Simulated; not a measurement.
Reactions of C₆H₁₃NO (`CCCC(=O)N(C)C`).

Computed with an electronic-structure code on PBE0-D4/def2-TZVP structures; ΔE is electronic, products minus reactants. CCSD(T)/CBS is the MP2 limit (def2-TZVPP, def2-QZVPP) plus CCSD(T) − MP2 in def2-TZVPP, frozen cores. This one scheme is used for every species. Functionals use def2-TZVPP. B3LYP here is the variant with VWN-RPA as its local correlation; programs differ in this. For Br outer-core shells are correlated without core-valence functions, which leaves a few kJ/mol of doubt a bond. Scalar relativity is left out up to krypton. One conformer a species, not always the lowest.

| reaction | HF/CBS(def2) (kcal/mol) | ωB97X-V (kcal/mol) | B3LYP-D4 (kcal/mol) | CCSD(T)/CBS(def2) (kcal/mol) |
| --- | --- | --- | --- | --- |
| `CCCC(=O)N(C)C` + `C[CH2][AlH2]` → `CC[CH](C)[AlH2]` + `CC(=O)N(C)C` | 3.6 | 1.9 | 1.6 | 1.8 |
| `CCCC(=O)N(C)C` + `C=CC` → `C/C=C/CCC` + `CN(C)C=O` | 0.5 | 1.1 | 0.1 | 1.0 |
| `CCCC(=O)N(C)C` + `OC1NCS1` → `CN1CSC1O` + `CCC(=O)N(C)C` | -0.5 | -1.4 | -2.1 | -1.2 |
| `CCCC(=O)N(C)C` + `C[Si](O)(O)Br` → `CO[Si](C)(O)Br` + `CCC(=O)N(C)C` | 11.8 | 12.7 | 11.6 | 13.9 |
| `CCCC(=O)N(C)C` + `C#CCO` → `C#CCOCC` + `CC(=O)N(C)C` | 4.2 | 5.5 | 4.9 | 6.7 |
| `CCCC(=O)N(C)C` + `O=CO` → `CCCC(=O)O` + `CN(C)C=O` | -5.7 | -4.1 | -4.2 | -3.7 |

Largest T1 diagnostic: 0.016, for `O=CO`.

Wall-clock times of runs on species here: CCSD(T)/def2-QZVPP single point (2 runs), 6 s to 8 min each. They ran on 2 threads of AMD EPYC or AMD EPYC 7R13, plus one NVIDIA H100 GPU for one of the runs. Shared hosts and GPUs; development build.
